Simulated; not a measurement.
Born–Oppenheimer molecular dynamics of BF₂HSi (5 atoms, charge 0, multiplicity 1). It starts from a relaxed structure.

The calculation used RKS PBE0-D4/def2-SVP.

```yaml
ensemble: NVE (velocity Verlet)
time_step: 0.5 fs
steps_asked: 100
starting_velocities_drawn_for: 1000 K
seed: 78060
```

First frame:

```xyz
5
Properties=species:S:1:pos:R:3
F -0.420 -0.898 2.150
B -0.010 -0.441 1.038
Si -0.390 0.397 -0.719
F 0.228 -0.598 -1.873
H 0.593 1.540 -0.595
```

(1) What does the run give?

(2) What happens to the structure?

(3) How do temperature and energy run in time?

## Answers

(1) All steps were run.

* steps done: 100
* time covered: 50 fs
* mean temperature over the second half: 638 K
* spread of the potential energy over the second half: 13.5 meV per atom
* mean potential energy of the second half above the start: 28.1 meV per atom

The conserved energy stayed within 0.11 meV per atom of its start (net change 0.095 meV per atom), so the integration is sound. A run of 0.05 ps of so small a system gives no equilibrium averages. The orbitals stay closed-shell, which can raise the energy where a bond breaks towards radicals; this wasn't checked here.

(2) Parted: Si3–H5 1.51 → 1.98 Å. Joined: B2–H5 2.64 → 1.24 Å. Pairs count as bonded within 1.25 times the sum of covalent radii (0.12 Å more for H–H). The details hang on the random start.

(3) 
```json
{"time (fs)": "0.0", "T (K)": "1000", "potential energy less start (eV)": "0.000", "conserved less start (meV/atom)": "0.00"}
{"time (fs)": "4.0", "T (K)": "923", "potential energy less start (eV)": "0.030", "conserved less start (meV/atom)": "0.02"}
{"time (fs)": "8.0", "T (K)": "802", "potential energy less start (eV)": "0.077", "conserved less start (meV/atom)": "0.02"}
{"time (fs)": "12.0", "T (K)": "667", "potential energy less start (eV)": "0.129", "conserved less start (meV/atom)": "0.03"}
{"time (fs)": "16.0", "T (K)": "641", "potential energy less start (eV)": "0.139", "conserved less start (meV/atom)": "0.02"}
{"time (fs)": "20.0", "T (K)": "613", "potential energy less start (eV)": "0.150", "conserved less start (meV/atom)": "0.03"}
{"time (fs)": "24.0", "T (K)": "595", "potential energy less start (eV)": "0.157", "conserved less start (meV/atom)": "0.01"}
{"time (fs)": "28.0", "T (K)": "529", "potential energy less start (eV)": "0.183", "conserved less start (meV/atom)": "0.03"}
{"time (fs)": "32.0", "T (K)": "537", "potential energy less start (eV)": "0.180", "conserved less start (meV/atom)": "0.02"}
{"time (fs)": "36.0", "T (K)": "602", "potential energy less start (eV)": "0.154", "conserved less start (meV/atom)": "0.03"}
{"time (fs)": "40.0", "T (K)": "778", "potential energy less start (eV)": "0.086", "conserved less start (meV/atom)": "0.03"}
{"time (fs)": "44.0", "T (K)": "956", "potential energy less start (eV)": "0.017", "conserved less start (meV/atom)": "-0.06"}
{"time (fs)": "48.0", "T (K)": "458", "potential energy less start (eV)": "0.210", "conserved less start (meV/atom)": "0.03"}
```

Run time: 7.1 min on 1 CPU thread of a shared host.
